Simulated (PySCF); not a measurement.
Trimethyl phosphate, C3H9O4P.
Atom-mapped SMILES: `[CH3:1][O:2][P:3](=[O:4])([O:5][CH3:6])[O:7][CH3:8]` (hydrogens: H9, H10, H11 on C1; H12, H13, H14 on C6; H15, H16, H17 on C8)

Torsions of this conformer, `[CH3:1][O:2][P:3](=[O:4])([O:5][CH3:6])[O:7][CH3:8]`: C1–O2–P3–O4 -42°, O2–P3–O5–C6 81°, O2–P3–O7–C8 -170°.

The closed-shell ground state was solved at several levels (PySCF, density fitting, gas phase, non-relativistic). Geometry: PBE0-D3(BJ)/def2-SVP, one conformer, isolated molecule.

```csv
level,basis functions,total energy (Eh),HOMO (eV),LUMO (eV),gap (eV),dipole (D)
CAM-B3LYP/def2-SVPD,248,-761.5101,-9.98,1.11,11.09,1.03
KT3/pcSseg-1,188,-770.3808,-6.80,0.26,7.06,0.80
```

(1) Estimate the row for PBE0/pcSseg-1, a basis of 188 functions; the other rows only guide the guess.

(2) Over all these levels, which gives the widest orbital gap and which the narrowest?

(3) How far do the dipole and the HOMO energy spread over the levels?

## Answers

(1) Total energy -761.4039 Eh, HOMO -8.34 eV, LUMO 1.35 eV, gap 9.69 eV, dipole 0.77 D.

(2) CAM-B3LYP/def2-SVPD (range-separated hybrid) has the widest, 11.09 eV, and KT3/pcSseg-1 (GGA) the narrowest, 7.06 eV. Functional and basis both differ between the two, so the spread mixes both effects.

(3) The dipole runs from 0.77 to 1.03 D (mean 0.87 D) and the HOMO from -9.98 to -6.80 eV.

Wall times with 17 atoms in the input: KT3/pcSseg-1 NMR shielding, 38 s; PBE0/pcSseg-1 NMR shielding, 42 s; TDDFT CAM-B3LYP/def2-SVPD, 5.9 min. They ran on one thread of Arm Neoverse V1. Each time covers all that its run computed. The hosts were shared with other jobs.
